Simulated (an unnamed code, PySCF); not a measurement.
C2H12N2Si2, SMILES CN([SiH3])[Si@@H](C)N.

Geometry optimised at ωB97X-D3(BJ)/def2-SVP. The structure was generated by enumeration; whether it is a known compound was not checked. Other conformers were not sampled.

Vertical ionisation energy (IE) and electron affinity (EA) in eV. Rows of orbital energies are one-electron estimates. Where ΔSCF, EOM or ADC give a negative EA the extra electron is unbound and the value depends on the basis.

```
level                                                                       IE     EA
------------------------------------------------------------------------  ----  -----
−ε(HOMO), −ε(LUMO), PBE0/def2-TZVP (PySCF)                                6.65  -0.70
−ε(HOMO), −ε(LUMO), PBE/def2-TZVP (PySCF)                                 5.36   0.12
ΔSCF, CAM-B3LYP/def2-SVPD (unnamed code), final states of multiplicity 2 and 2  8.54  -1.65
ΔSCF, PBE/def2-SVPD (unnamed code), final states of multiplicity 2 and 2        8.11  -1.27
```

Problem. What vertical singlet–triplet gap does ΔSCF give with CAM-B3LYP/def2-SVPD (unnamed code) and with PBE/def2-SVPD (unnamed code)? (An estimate is asked for; the answer gives what the named calculation found.)

Solution. 6.05 and 5.31 eV (triplet above singlet where positive).
